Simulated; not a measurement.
Saddle point of CH6F2Si2, closed shell (CH₆F₂Si₂ ([CH3][SiH2][SiH]([F])[F]) → CH₆Si ([CH3][SiH3]) + SiF₂; bonds formed: Si1–H3; bonds broken: Si1–Si2, Si2–H3), PBE0-D4/def2-TZVP structure:

```
11
angstrom
Si -0.4672 -0.7428 -0.3086
Si 0.6544 1.0417 -1.3767
H 1.2267 -0.3692 -0.5763
F 1.4917 2.0521 -0.4570
F 1.5538 0.8425 -2.6854
H 0.0240 -2.1519 -0.3228
H -1.7850 -0.8148 -1.0079
C -0.6395 -0.0563 1.4166
H -1.1446 0.9096 1.4170
H 0.3294 0.0490 1.9054
H -1.2437 -0.7601 1.9957
```

Energies are electronic, without zero-point energy. Barriers and step energies count from the start structure reached by relaxing down the imaginary mode; all methods use the PBE0-D4 structures, on which another method's saddle can fall below an end. Program: an electronic-structure code. Basis: def2-TZVPP, with def2-QZVPP for the basis limit. Cores are frozen in the correlated methods. B3LYP uses VWN-RPA correlation. Extrapolation: Hartree–Fock as exp(−7.88 √X), correlation as X^−2.97.

| method | barrier (kJ/mol) | step energy (kJ/mol) |
| --- | --- | --- |
| SPW92 | 203.3 | 119.5 |
| PBE-D4 | 209.7 | 112.4 |
| BLYP-D4 | 217.6 | 93.8 |
| r2SCAN-D4 | ? | 130.2 |
| B97M-V | 215.8 | 117.5 |
| PBE0-D4 | 226.9 | 127.7 |
| B3LYP-D4 | 231.2 | 108.1 |
| r2SCAN0-D4 | 234.9 | 136.4 |
| BHLYP-D4 | 250.5 | 123.5 |
| CAM-B3LYP-D4 | 242.1 | 114.1 |
| wB97X-V | ? | 126.8 |
| wB97M-V | 227.6 | 102.1 |
| B2PLYP | 239.8 | 114.7 |
| PBE-QIDH | ? | 137.3 |
| RPA on PBE | 229.3 | 109.2 |
| HF | 282.8 | 131.7 |
| MP2 | 245.3 | 126.0 |
| CCSD | 244.7 | 120.2 |
| CCSD(T) | 237.7 | 118.5 |

Problem. Fill in the withheld barriers. (An estimate is asked for; the value comes from the calculation.)

Solution. By the calculation: r2SCAN-D4 224.1; wB97X-V 243.0; PBE-QIDH 242.7 kJ/mol. Each is the energy of the saddle less that of the start structure, by the same method.

For comparison, the barrier by CCSD(T) at an estimated basis limit (MP2 extrapolated from triple and quadruple zeta, plus CCSD(T) − MP2 in triple zeta) is 236.3 kJ/mol.

T1 diagnostic: at most 0.014. The restricted Hartree–Fock reference is unstable towards an unrestricted one at one or more of these structures.

Losses and insertions of silylenes and their heavier kin drive the gas-phase chemistry of silicon and germanium vapour deposition.

Labels in which every atom is bracketed show which atoms are joined, not bond orders.

For scale, one of the runs: CCSD(T)/def2-TZVPP, 261 basis functions, launched by `dft run in.yaml --threads 8 --pin off --events-out ev --progress --plain --max-ram 19148MiB`. Time: 84 s of wall clock on 8 CPU threads of an Intel Xeon Platinum 8488C; the host was shared. Peak host memory: 6.2 GiB.
